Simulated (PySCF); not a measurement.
Computed with PBE-D3(BJ)/def2-TZVP // B3LYP-D3(BJ)/def2-TZVP (PySCF). All species are isolated molecules in the gas phase. One relaxed conformer stands for a flexible species; it need not be the lowest. Delta-SCF ions had no search for a lower state. Excitations are Tamm–Dancoff values on a coarser integration grid. The basis has no diffuse functions, so Rydberg states are missing or too high.

Reference species (SMILES): `C=C(C#N)C[SiH3]` (neutral, multiplicity 1).

```
Item                                            Value
-------------------------------------------  --------
T1 excitation (TDA)                           3.60 eV
HOMO                                         -6.79 eV
vertical ionisation energy (Delta-SCF)        9.60 eV
brightest of the four lowest singlets (TDA)   5.84 eV
```

Changed species: `C/C([SiH3])=C\C#N`.

Task: Predict the effect on the T1 excitation (TDA), HOMO, vertical ionisation energy (Delta-SCF) and brightest of the four lowest singlets (TDA).

Result: the T1 excitation (TDA) drops by 0.02 eV, to 3.58 eV; the HOMO falls by 0.18 eV, to -6.97 eV; the vertical ionisation energy (Delta-SCF) rises by 0.16 eV, to 9.76 eV; the brightest of the four lowest singlets (TDA) increases by 0.07 eV, to 5.91 eV.
